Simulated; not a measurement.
Bond length: PBE against PBE0 for 16 species with Si–H bonds (Å; each level at its own relaxed geometries; where no basis is named, def2-TZVP; DFT functionals carry a dispersion term only where D3 is named).

| species | quantity | PBE |
|---|---|---|
| C2H6Cl2Si (SMILES ClCC[SiH2]Cl), singlet | mean Si–H bond | 1.492 |
| CH9NSi2 (SMILES C[Si@H](N)[SiH3]), singlet | mean Si–H bond | 1.502 |
| C2H11NSi2 (SMILES C[SiH2]NC[SiH3]), singlet | mean Si–H bond | 1.500 |
| H2O3Si3, bonds 1 H–O, 1 H–Si, 5 O–Si, 3 Si–Si (C1), singlet | mean Si–H bond | 1.482 |
| C2H8Cl2Si2 (SMILES [SiH3]C([SiH3])C(Cl)Cl), singlet | mean Si–H bond | 1.494 |
| C2H6OSi2 (SMILES C1=C[SiH2][SiH2]O1), singlet | mean Si–H bond | 1.496 |
| C2H8OSi, C[SiH](C)O (Cs), singlet | mean Si–H bond | 1.495 |
| Cl2H4OSi2 (SMILES O[Si]([SiH3])(Cl)Cl), singlet | mean Si–H bond | 1.494 |
| H8O3Si3 (SMILES O[SiH2]O[Si@H](O)[SiH3]), singlet | mean Si–H bond | 1.495 |
| Cl2H6Si3, [SiH3][SiH2][SiH](Cl)Cl (C1), singlet | mean Si–H bond | 1.496 |
| C3H2Si, C1=C2[SiH]=C12 (Cs), singlet | mean Si–H bond | 1.529 |
| H4Si3, [SiH]1=[SiH][SiH2]1 (C2v), singlet | mean Si–H bond | 1.501 |
| H6O2Si2 (SMILES O[SiH2][SiH2]O), singlet | mean Si–H bond | 1.503 |
| CH6Cl2Si2 (SMILES [SiH3][SiH2]C(Cl)Cl), singlet | mean Si–H bond | 1.496 |
| CH10Si3 (SMILES C[SiH]([SiH3])[SiH3]), singlet | mean Si–H bond | 1.499 |
| C2H7NSi (SMILES C=C[SiH2]N), singlet | mean Si–H bond | 1.502 |

Task: Predict the sign and size of the difference between PBE and PBE0 for these rows.

Result: Over these rows PBE lies above PBE0 in 16 and below it in 0. Mean signed difference +0.010 Å (median +0.009), mean absolute 0.010 Å. Range: +0.009 (CH9NSi2 (SMILES C[Si@H](N)[SiH3]), singlet) to +0.012 (H4Si3, [SiH]1=[SiH][SiH2]1 (C2v), singlet); nearest: CH9NSi2 (SMILES C[Si@H](N)[SiH3]), singlet; C2H11NSi2 (SMILES C[SiH2]NC[SiH3]), singlet; C2H8Cl2Si2 (SMILES [SiH3]C([SiH3])C(Cl)Cl), singlet; C2H8OSi, C[SiH](C)O (Cs), singlet; Cl2H4OSi2 (SMILES O[Si]([SiH3])(Cl)Cl), singlet; H8O3Si3 (SMILES O[SiH2]O[Si@H](O)[SiH3]), singlet; Cl2H6Si3, [SiH3][SiH2][SiH](Cl)Cl (C1), singlet; CH6Cl2Si2 (SMILES [SiH3][SiH2]C(Cl)Cl), singlet; CH10Si3 (SMILES C[SiH]([SiH3])[SiH3]), singlet.

| species | quantity | PBE | PBE0 | PBE − PBE0 |
|---|---|---|---|---|
| C2H6Cl2Si (SMILES ClCC[SiH2]Cl), singlet | mean Si–H bond | 1.492 | 1.483 | +0.010 |
| CH9NSi2 (SMILES C[Si@H](N)[SiH3]), singlet | mean Si–H bond | 1.502 | 1.493 | +0.009 |
| C2H11NSi2 (SMILES C[SiH2]NC[SiH3]), singlet | mean Si–H bond | 1.500 | 1.491 | +0.009 |
| H2O3Si3, bonds 1 H–O, 1 H–Si, 5 O–Si, 3 Si–Si (C1), singlet | mean Si–H bond | 1.482 | 1.471 | +0.011 |
| C2H8Cl2Si2 (SMILES [SiH3]C([SiH3])C(Cl)Cl), singlet | mean Si–H bond | 1.494 | 1.485 | +0.009 |
| C2H6OSi2 (SMILES C1=C[SiH2][SiH2]O1), singlet | mean Si–H bond | 1.496 | 1.486 | +0.010 |
| C2H8OSi, C[SiH](C)O (Cs), singlet | mean Si–H bond | 1.495 | 1.486 | +0.009 |
| Cl2H4OSi2 (SMILES O[Si]([SiH3])(Cl)Cl), singlet | mean Si–H bond | 1.494 | 1.485 | +0.009 |
| H8O3Si3 (SMILES O[SiH2]O[Si@H](O)[SiH3]), singlet | mean Si–H bond | 1.495 | 1.486 | +0.009 |
| Cl2H6Si3, [SiH3][SiH2][SiH](Cl)Cl (C1), singlet | mean Si–H bond | 1.496 | 1.486 | +0.009 |
| C3H2Si, C1=C2[SiH]=C12 (Cs), singlet | mean Si–H bond | 1.529 | 1.518 | +0.011 |
| H4Si3, [SiH]1=[SiH][SiH2]1 (C2v), singlet | mean Si–H bond | 1.501 | 1.490 | +0.012 |
| H6O2Si2 (SMILES O[SiH2][SiH2]O), singlet | mean Si–H bond | 1.503 | 1.493 | +0.010 |
| CH6Cl2Si2 (SMILES [SiH3][SiH2]C(Cl)Cl), singlet | mean Si–H bond | 1.496 | 1.487 | +0.009 |
| CH10Si3 (SMILES C[SiH]([SiH3])[SiH3]), singlet | mean Si–H bond | 1.499 | 1.490 | +0.009 |
| C2H7NSi (SMILES C=C[SiH2]N), singlet | mean Si–H bond | 1.502 | 1.492 | +0.010 |

PBE0 is itself an approximate functional, so these are differences between two approximations. How the rows were picked: each rests on the lowest structure that PBE0 found for a species, here main-group singlets alone whose bonds of this kind lie within 0.06 Å of each other, and only if it has the bonds drawn (isomer and cluster sets apart). 230 such values of this class stand on points that pass the checks (modes over 15 cm⁻¹, clear bonding, no singlet with degenerate open orbitals and, where defined, T1 under 0.022 for singlets or 0.03 for open shells and <S²> within 0.1 of the pure value); species with a large T1 in CCSD(T) are not taken. For 220 of them PBE reaches like points (same bonds, angles within 12°, torsions within 30°, angle sums at three-coordinate atoms within 8°) that pass too; the other 10 are left out, so the spread may be understated. These 16, one a species, are a random draw from those not tabulated elsewhere. Differences are taken before rounding.
